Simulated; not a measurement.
Reactions of CH7AlClNSi (`C[SiH](Cl)[NH][AlH2]`).

Program: an electronic-structure code. Geometries: PBE0-D4/def2-TZVP. ΔE: electronic, gas phase. CCSD(T)/CBS adds triple-zeta CCSD(T) − MP2 to the extrapolated MP2 energy (def2 sets, frozen cores). This one scheme is used for every species. Functionals use def2-TZVPP. B3LYP here is the variant with VWN-RPA as its local correlation; programs differ in this. def2 core potentials past Kr. For Se, Zr outer-core shells are correlated without core-valence functions, which leaves a few kJ/mol of doubt a bond. Scalar relativity is left out up to krypton. One conformer a species, not always the lowest. Close contacts that the SMILES don't draw, and that count in the energies: Al···F 2.01 Å in `FC[SiH2][NH][AlH2]`.

```
                                                                                                 reaction  B3LYP-D4 (kJ/mol)
                                        `C[SiH](Cl)[NH][AlH2]` + `C[SeH]` → `C[Se][AlH2]` + `C[SiH](N)Cl`                -15
                                             `C[SiH](Cl)[NH][AlH2]` + H₂O → `C[SiH](O)Cl` + `[NH2][AlH2]`                -35
                                `C[SiH](Cl)[NH][AlH2]` + `BS[SiH3]` → `BS[SiH](C)Cl` + `[AlH2][NH][SiH3]`                 12
`C[SiH](Cl)[NH][AlH2]` + `[CH3][Zr]([OH])([OH])[OH]` → `C[SiH](C)[NH][AlH2]` + `[OH][Zr]([OH])([OH])[Cl]`                -98
                                         `C[SiH](Cl)[NH][AlH2]` + `OC=S` → `[AlH2][O]C=S` + `C[SiH](N)Cl`                -35
                                           `C[SiH](Cl)[NH][AlH2]` + `C=N` → `C=[N][AlH2]` + `C[SiH](N)Cl`                 19
                            `C[SiH](Cl)[NH][AlH2]` + `CO[SiH2]CF` → `CO[SiH](C)Cl` + `FC[SiH2][NH][AlH2]`                -19
                                                `C[SiH](Cl)[NH][AlH2]` + H₂ → `C[SiH2]Cl` + `[NH2][AlH2]`                 52
                                 `C[SiH](Cl)[NH][AlH2]` + `N[SiH2]S` → `N[SiH2][S][AlH2]` + `C[SiH](N)Cl`                -23
                         `C[SiH](Cl)[NH][AlH2]` + `C[Si](N)(O)F` → `CO[Si](C)(N)F` + `[AlH2][NH][SiH2]Cl`                100
```

Q: Give the CCSD(T)/CBS values in the same order. (Best estimate.)

A: Computed: -18, -30, 12, -95, -32, 28, -25, 54, -25, 109 kJ/mol.

Largest T1 diagnostic: 0.018, for `[AlH2][O]C=S`.

Wall times of runs on species here (2 to 15 atoms): PBE0-D4/def2-TZVPP single point (27 runs), 0.05 to 5.5 s each on 2 to 4 threads, plus one NVIDIA H100 GPU for one of the runs; B3LYP-D4/def2-TZVPP single point (27 runs), 0.1 to 8.5 s each on 2 to 4 threads, plus one NVIDIA H100 GPU for one of the runs; CCSD(T)/def2-TZVPP single point (27 runs), 0.1 s to 10 min each on 2 to 4 threads, plus one NVIDIA H100 GPU for 3 of the runs; PBE0-D4/def2-TZVP vibrational analysis (22 runs), 0.15 s to 3.6 min each on 2 to 4 threads, plus one NVIDIA H100 GPU for one of the runs. They ran on various AMD EPYC, Arm Neoverse and Intel Xeon processors (where recorded). Some hosts and some GPUs were shared, so the times are rough. The program was a development build.
